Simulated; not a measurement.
Values are calculated unless marked as measured or tabulated.
Sm, configuration [Kr] 4d10 4f7 5s1 5p6 6s2 (not the ground configuration). Code: a radial shooting solver on a logarithmic mesh with Libxc functionals. Model: non-relativistic Kohn-Sham, Wu-Cohen GGA, spin-polarised, spherical densities, point nucleus; open shells are filled with parallel spins first (spin-orbit coupling, left out, can overturn this in heavy ions); relativity is left out, which matters for an element this heavy.

Unscreened Slater integrals over Kohn-Sham orbitals (cm^-1). They are taken over the spin-up orbitals.

| integral | value |
|---|---|
| F0(6s,6s) | 44418 |
| F0(6s,4f) | 57911 |
| G3(6s,4f) | 1959.3 |
| F0(6s,5p) | 55811 |
| G1(6s,5p) | 3458.6 |
| F0(6s,5s) | 56393 |
| G0(6s,5s) | 2037.3 |
| F0(4f,4f) | 211780 |
| F2(4f,4f) | 97082 |
| F4(4f,4f) | 60236 |
| F6(4f,4f) | 43149 |
| F0(4f,5p) | 138180 |
| F2(4f,5p) | 48653 |
| G2(4f,5p) | 27434 |
| G4(4f,5p) | 20691 |
| F0(4f,5s) | 151460 |
| G3(4f,5s) | 29030 |
| F0(5p,5p) | 116580 |
| F2(5p,5p) | 62728 |
| F0(5p,5s) | 123300 |
| G1(5p,5s) | 84196 |
| F0(5s,5s) | 131580 |

Derived for the open shells (J is the average intra-shell exchange parameter used in DFT+U). 4f: F4/F2 = 0.620, F6/F2 = 0.444, J = (286 F2 + 195 F4 + 250 F6)/6435 = 7816 cm^-1.

Time and hardware: the run behind this took 0.24 s (wall time) on one thread (processor not recorded).
